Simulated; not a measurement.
Program: an electronic-structure code.

input.yaml

```yaml
crystal:
  periodic: [false, false, false]
  atoms:
    - { symbol: O, position_ang: [0.267056, -2.063449, -1.139002] }
    - { symbol: Al, position_ang: [-0.678932, -0.66626, -0.97337] }
    - { symbol: C, position_ang: [-0.65, 0.07664, 0.801803] }
    - { symbol: O, position_ang: [-1.747007, 0.817792, 1.347221] }
    - { symbol: F, position_ang: [0.241464, -0.025809, 1.874201] }
    - { symbol: S, position_ang: [0.425289, 1.267094, -0.792235] }
    - { symbol: H, position_ang: [1.199051, -1.746858, -0.908807] }
    - { symbol: H, position_ang: [-1.979805, -0.654245, -1.672046] }
    - { symbol: H, position_ang: [-1.410731, 1.124935, 2.247356] }
    - { symbol: H, position_ang: [1.589399, 0.764267, -0.344517] }
magnetization:
  spin_polarized: true
basis:
  gaussian: { orbitals: STO-3G }
hamiltonian:
  xc: b3lyp
  dispersion: d4
md:
  timestep: 0.5
  n_steps: 25
  ensemble: langevin
  temperature: 1500.0
  initial_velocities: maxwell_boltzmann
  seed: 355483
  friction: 0.01
  masses: [{ species: H, mass: 2.014 }]
```

Run as:

```bash
$ dft run input.yaml --threads 2 --pin off --max-ram 3072MiB --backend cpu --events-out ev --progress --plain --runs-dir out
```

**Question.** What happens when this is run?

**Answer.** The input was rejected before any iteration.

```
Error: YAML parse error: error: line 24 column 13: unknown variant `langevin`, expected one of nve, nve_milne, nvt_langevin, nvt_nose_hoover, npt_langevin
  --> <input>:24:13
   |
22 |   timestep: 0.5
23 |   n_steps: 25
24 |   ensemble: langevin
   |             ^ unknown variant `langevin`, expected one of nve, nve_milne, nvt_langevin, nvt_nose_hoover, npt_langevin
25 |   temperature: 1500.0
26 |   initial_velocities: maxwell_boltzmann
```

Cost: the B3LYP-D4/STO-3G dynamics run behind this (10 atoms in its input) lasted 0.04 s of wall time on 2 threads of Arm Neoverse N1. The host was shared, so the time is rough. The program was a development build.
